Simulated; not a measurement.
A set of 12 reactions (group exchange), with CCSD(T)/CBS values in kJ/mol:

```
                                                                    reaction     ΔE
                             `CC(C)(C)Br` + `C1=CC1` → `CC1C=C1` + `CC(C)Br`    5.5
        `[CH3][Al]([CH3])[SeH]` + `C#CSC` → `CSC#C[SeH]` + `[CH3][AlH][CH3]`  173.2
                              `F[SiH2][TeH]` + CH₃SH → `SC[TeH]` + `F[SiH3]`   97.0
                                   `CCCO` + `CCCCCCCO` → `CCCCCCCCCCO` + H₂O  -47.5
`C#C[Si](Cl)(Cl)C#C` + `C#[C][GeH3]` → `C#[C][GeH2][C]#C` + `C#C[SiH](Cl)Cl`   20.8
                            `F[Si](F)(Cl)I` + `C#C` → `C#C[Si](F)(F)Cl` + HI   35.1
                       `B[CH2][GeH3]` + `BC(C)C` → `BCC(B)C` + `[CH3][GeH3]`    1.4
           `OCOB[SiH3]` + `FCC(F)Cl` → `BOCO` + `F[C@@H]([SiH3])[C@@H](F)Cl`    5.1
                                       `NCBBr` + `C=COC` → `COBCN` + `C=CBr`  -39.9
            `CC(=N)CCl` + `C[S][AlH][Cl]` → `C[S][Al]([CH3])[Cl]` + `N=CCCl`  -29.8
                      `CBCBO` + `[SiH3][GeH3]` → `C[BH][GeH2][SiH3]` + `CBO`   14.8
             `BC(B)[SiH3]` + `[NH2][SnH3]` → `[BH2][SnH2][NH2]` + `BC[SiH3]`   44.7
```

Computed with an electronic-structure code on PBE0-D4/def2-TZVP structures; ΔE is electronic, products minus reactants. CCSD(T)/CBS adds triple-zeta CCSD(T) − MP2 to the extrapolated MP2 energy (def2 sets, frozen cores). This one scheme is used for every species. DFT in def2-TZVPP. B3LYP here is the variant with VWN-RPA as its local correlation; programs differ in this. def2 core potentials past Kr. For Br, Ge, I, Se, Sn, Te outer-core shells are correlated without core-valence functions, which leaves a few kJ/mol of doubt a bond. Scalar relativity is left out up to krypton. Each species was taken in one conformer, which may not be the lowest.

Problem. Give the mean, mean absolute and largest difference (level minus CCSD(T)/CBS, kJ/mol) for: r2SCAN-D4, B3LYP-D4, ωB97X-V, ωB97M-V, PBE, r2SCAN, PBE0, MP2/def2-TZVPP, SCS-MP2/def2-TZVPP, CCSD/def2-TZVPP, HF/def2-QZVPP, MP2/def2-QZVPP, SCS-MP2/def2-QZVPP, HF/CBS(def2). (An estimate is asked.)

Solution. The program gave:
```json
{"level": "r2SCAN-D4", "mean": "1.9", "mean absolute": "6.6", "largest": "11.9"}
{"level": "B3LYP-D4", "mean": "0.6", "mean absolute": "4.8", "largest": "-13.4"}
{"level": "ωB97X-V", "mean": "1.3", "mean absolute": "3.9", "largest": "10.8"}
{"level": "ωB97M-V", "mean": "1.0", "mean absolute": "3.8", "largest": "7.5"}
{"level": "PBE", "mean": "0.5", "mean absolute": "8.4", "largest": "22.7"}
{"level": "r2SCAN", "mean": "2.1", "mean absolute": "6.9", "largest": "17.2"}
{"level": "PBE0", "mean": "1.7", "mean absolute": "6.9", "largest": "19.2"}
{"level": "MP2/def2-TZVPP", "mean": "-1.9", "mean absolute": "3.6", "largest": "-10.5"}
{"level": "SCS-MP2/def2-TZVPP", "mean": "-1.7", "mean absolute": "4.4", "largest": "-10.2"}
{"level": "CCSD/def2-TZVPP", "mean": "-0.6", "mean absolute": "4.2", "largest": "-10.9"}
{"level": "HF/def2-QZVPP", "mean": "5.1", "mean absolute": "13.6", "largest": "52.3"}
{"level": "MP2/def2-QZVPP", "mean": "-1.2", "mean absolute": "3.5", "largest": "-10.9"}
{"level": "SCS-MP2/def2-QZVPP", "mean": "-1.0", "mean absolute": "3.3", "largest": "-6.6"}
{"level": "HF/CBS(def2)", "mean": "5.1", "mean absolute": "13.7", "largest": "52.2"}
```

The largest T1 diagnostic in the set is 0.014, for `OCOB[SiH3]` (customary mark 0.02).

CCSD(T)/CBS is a level of theory with its own doubt, and the functionals carry their triple-zeta basis error, so these figures describe this set and don't rank the functionals.

Wall times of runs on species here (2 to 33 atoms): PBE0-D4/def2-TZVPP single point (48 runs), 0.2 to 9 s each on 2 to 10 threads, plus one NVIDIA H100 GPU for 3 of the runs; r2SCAN-D4/def2-TZVPP single point (48 runs), 0.45 to 13 s each on 2 to 10 threads, plus one NVIDIA H100 GPU for 3 of the runs; B97M-V/def2-TZVPP single point (41 runs), 0.55 to 23 s each on 2 to 10 threads, plus one NVIDIA H100 GPU for 3 of the runs; CCSD(T)/def2-QZVPP single point (6 runs), 1.4 to 27 s each on 2 to 4 threads, plus one NVIDIA H100 GPU for one of the runs; PBE0-D4/def2-TZVP relaxation (48 runs), 0.8 s to 2.2 min each on 2 to 10 threads, plus one NVIDIA H100 GPU for 3 of the runs; PBE0-D4/def2-TZVP vibrational analysis (39 runs), 0.8 s to 5.3 min each on 2 to 4 threads, plus one NVIDIA H100 GPU for one of the runs. They ran on various AMD EPYC, Arm Neoverse and Intel Xeon processors (where recorded). Some hosts and some GPUs were shared, so the times are rough. The program was a development build.
